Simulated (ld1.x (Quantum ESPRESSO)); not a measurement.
Scattering properties, TM potential for Mg (Z = 12)

Mg (Z = 12), norm-conserving Troullier–Martins (Kleinman–Bylander form), made with ld1.x (Quantum ESPRESSO) 7.5 (PW91, scalar-relativistic). Core [He], reference 2s2 2p6 3s2 3p0. Waves: 2s (bound): rc 0.85 bohr; 2p (bound): rc 0.90 bohr. Local part: all-electron potential smoothed inside 0.65 bohr (lloc = -1). Core correction: none.

Occupied shells without a wave of their own: 3s. They enter only through the test configuration that unscreens the potential.

The phase is arctan(r·u′/u) with u = r·R(r), unwrapped; energies in Ry, scanned from -8 to 5 Ry. A pole is an energy at which the radial function vanishes at the test radius. The pseudo phase is shifted by a multiple of π to meet the all-electron one at the reference energy, and phase errors are pseudo minus all-electron; the curves can meet again beyond the range given. Levels narrower than the energy grid can be missing from the lists of poles.

For each channel, where are the poles, and over which energies does the pseudopotential scatter like the atom?

```csv
channel,radius (bohr),reference energy (Ry),"poles, all-electron","poles, pseudo",unbroken range about the reference energy with phases within 0.05 rad,phase error 1 Ry above the reference energy (rad)
s,1.00,-5.87,-2.25,-2.28,the whole range,-0.000
p,1.00,-3.44,-0.53,-0.50,the whole range,+0.001
```

Phases in the p channel:

```tsv
E (Ry)	all-electron	pseudo
-8.00	1.045	1.047
-7.76	1.024	1.026
-7.52	1.000	1.001
-7.28	0.972	0.974
-7.04	0.941	0.943
-6.80	0.904	0.906
-6.56	0.862	0.864
-6.32	0.812	0.814
-6.08	0.752	0.754
-5.84	0.680	0.682
-5.60	0.592	0.595
-5.36	0.484	0.487
-5.12	0.352	0.354
-4.88	0.192	0.194
-4.64	0.005	0.007
-4.40	-0.201	-0.200
-4.16	-0.411	-0.411
-3.92	-0.609	-0.608
-3.68	-0.781	-0.781
-3.44	-0.926	-0.926
-3.20	-1.045	-1.045
-2.96	-1.142	-1.142
-2.72	-1.222	-1.221
-2.48	-1.288	-1.287
-2.24	-1.343	-1.342
-2.00	-1.389	-1.388
-1.76	-1.429	-1.428
-1.52	-1.464	-1.463
-1.28	-1.495	-1.493
-1.04	-1.522	-1.520
-0.80	-1.546	-1.544
-0.56	-1.568	-1.566
-0.32	-1.588	-1.585
-0.08	-1.607	-1.604
0.16	-1.624	-1.620
0.40	-1.639	-1.636
0.64	-1.654	-1.651
0.88	-1.669	-1.664
1.12	-1.682	-1.677
1.36	-1.695	-1.690
1.60	-1.707	-1.702
1.84	-1.719	-1.713
2.08	-1.730	-1.724
2.32	-1.742	-1.735
2.56	-1.752	-1.746
2.80	-1.763	-1.756
3.04	-1.774	-1.766
3.28	-1.785	-1.776
3.52	-1.795	-1.786
3.76	-1.806	-1.796
4.00	-1.817	-1.806
4.24	-1.828	-1.816
4.48	-1.839	-1.827
4.72	-1.850	-1.837
4.96	-1.861	-1.847
```

Timing: the calculation behind this took 2.3 s of wall time on one thread (processor not recorded).
